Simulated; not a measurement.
The numbers below are computed, except where a source is named.
Code: a radial shooting solver on a logarithmic mesh with Libxc functionals. Model: scalar-relativistic Kohn-Sham, LDA (Slater exchange, VWN5 correlation), spin-unpolarised, spherical densities, finite nucleus; Fermi nuclear charge, rms radius of each element as measured or else 0.836 A^(1/3) + 0.57 fm. Response by self-consistent Sternheimer equations with the Hartree and adiabatic LDA kernel, the relativistic mass of each level held fixed and spin-orbit coupling left out. For heavy and open-shell atoms this level of theory can miss by tens of per cent. Estimate the static dipole polarisabilities of Es3+ ([Rn] 5f10) and Es6+ ([Rn] 5f7) and the C6 coefficients of the three pairs.

Answer. alpha = 7.279 and 3.893 bohr^3; C6 = 51.53 (Es3+-Es3+), 33.99 (Es3+-Es6+), 22.93 (Es6+-Es6+) hartree bohr^6.

Of two timed runs behind this, the shorter needed 0.89 s of wall time and the longer 0.92 s, on one thread (processor not recorded).
